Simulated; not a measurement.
Neutral rutherfordium inside a hard spherical wall (all orbitals vanish at R), configuration held at [Rn] 5f14 6d2 7s2 and not refilled when levels cross. Calculated with a radial shooting solver on a logarithmic mesh with Libxc functionals: scalar-relativistic Kohn-Sham, PBEsol, spin-polarised, spherical densities, point nucleus; open shells are filled with parallel spins first (spin-orbit coupling, left out, can overturn this in heavy ions). Eigenvalues in eV for spin up, with the zero of energy where the potential of the charges vanishes at infinity; a dash marks a level that is unbound or too diffuse for the functional's potential to be trusted. A positive occupied level is held by the wall or, in an anion where self-interaction has pushed it up, behind a barrier. The pressure on the wall is -dE/dV.

R (bohr)	E (hartree)	kinetic (hartree)	e(6p)	e(5f)	e(7s)	e(6d)	e(7p, empty)	e(7d, empty)	pressure (GPa)
free	-38516.0035	48592.548	-33.584	-17.360	-6.265	-2.516	-1.322	-	0
15	-38516.0035	48592.549	-33.582	-17.359	-6.264	-2.514	-1.313	1.214	< 0.0001
10	-38516.0025	48592.557	-33.497	-17.271	-6.205	-2.442	-1.104	3.102	0.0228
8	-38515.9957	48592.609	-33.163	-16.926	-5.961	-2.151	-0.492	5.582	0.302
7	-38515.9806	48592.710	-32.672	-16.416	-5.564	-1.711	0.362	8.086	1.19
6	-38515.9347	48592.976	-31.662	-15.357	-4.622	-0.757	2.229	12.572	4.99
5	-38515.7892	48593.693	-29.693	-13.252	-2.269	1.312	6.588	21.338	23.3
3.5	-38514.5689	48599.018	-22.280	-4.922	12.230	11.194	30.650	59.556	395
3	-38512.8904	48606.267	-15.818	2.324	28.438	20.724	54.808	92.835	1350
2.5	-38508.2959	48625.501	-1.872	16.833	65.607	41.204	105.53	157.54	5690

Run times: 10 timed runs behind this needed 0.49 to 0.59 s of wall time each (median 0.55 s), on one thread of Arm Neoverse N1. The hosts were shared, so the times are rough.
